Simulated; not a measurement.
Isolated molecules relaxed with PBE0-D4/def2-TZVP; ΔE leaves out vibrations. CCSD(T)/CBS adds triple-zeta CCSD(T) − MP2 to the extrapolated MP2 energy (def2 sets, frozen cores). This one scheme is used for every species. Functionals use def2-TZVPP. Each species was taken in one conformer, which may not be the lowest.

Reaction (ligand exchange at the Si–N bond): `C=C[Si](C)(N)O` + H–F → `C=C[Si](C)(O)F` + NH₃

`C=C[Si](C)(N)O`:

```xyz
15

C     1.213   -1.883   -0.599
C     0.808   -0.720   -1.103
Si   -0.314    0.472   -0.220
C    -0.971   -0.272    1.356
N     0.415    1.972    0.210
O    -1.489    0.793   -1.334
H     1.885   -2.549   -1.134
H     0.886   -2.229    0.378
H     1.172   -0.446   -2.094
H    -1.658    0.423    1.846
H    -1.516   -1.195    1.150
H    -0.170   -0.504    2.063
H     0.906    2.513   -0.484
H     0.864    2.062    1.108
H    -2.031    1.561   -1.146
```

H–F:

Cartesian coordinates in Å:
```
F -0.260 0.195 -0.326
H 0.260 -0.195 0.326
```

`C=C[Si](C)(O)F`:

Z-matrix (Å, degrees):
```
Si
C 1 1.853
O 1 1.638 2 110.9
C 1 1.845 2 114.6 3 121.6
F 1 1.605 2 106.0 3 -118.8
C 2 1.331 1 122.9 3 -17.9
H 2 1.089 1 119.1 3 163.0
H 3 0.958 1 117.7 2 -56.5
H 4 1.092 1 110.5 2 177.1
H 4 1.092 1 110.5 2 -63.0
H 4 1.092 1 110.8 2 57.0
H 6 1.087 2 121.6 1 0.5
H 6 1.087 2 122.4 1 -179.3
```

NH₃:

```xyz
4

N     0.222    0.148    0.091
H     0.470   -0.810   -0.125
H    -0.516    0.114    0.783
H    -0.176    0.548   -0.749
```

```tsv
species	B2PLYP energy (Eh)
`C=C[Si](C)(N)O`	-539.08109
H–F	-100.43758
`C=C[Si](C)(O)F`	-583.02234
NH₃	-56.53655
```

Work out ΔE.

ΔE = (-583.02234) + (-56.53655) − (-539.08109) − (-100.43758) = -0.04022 Eh = -25.2 kcal/mol. CCSD(T)/CBS gives -23.2 kcal/mol.

Largest T1 diagnostic among the species: 0.011.

The D4 term adds +1.8 kcal/mol with B3LYP and +1.0 kcal/mol with PBE0; it sums over pairs of atoms, weighted by their polarisabilities, and B3LYP, whose exchange is more repulsive, gets the larger term. In def2-TZVPP, CCSD(T) changes the Hartree–Fock value by +4.2 kcal/mol (the triples alone add +0.6 kcal/mol) and MP2 changes it by +5.0 kcal/mol.

B3LYP here is the variant with VWN-RPA as its local correlation; programs differ in this.

Wall-clock times of runs on species here (2 to 15 atoms): PBE0-D4/def2-TZVPP single point (4 runs), 0.15 to 16 s each on 2 threads, plus one NVIDIA H100 GPU for 2 of the runs; CCSD(T)/def2-TZVPP single point (4 runs), 0.25 to 20 s each on 2 threads, plus one NVIDIA H100 GPU for 2 of the runs; PBE0-D4/def2-TZVP vibrational analysis (2 runs), 1.2 to 7.5 s each on 2 threads; PBE0-D4/def2-TZVP relaxation (4 runs), 0.76 to 68 s each on 2 threads, plus one NVIDIA H100 GPU for 2 of the runs. The processor was AMD EPYC 7R13 (where recorded). Some hosts and some GPUs were shared, so the times are rough. The program was a development build.
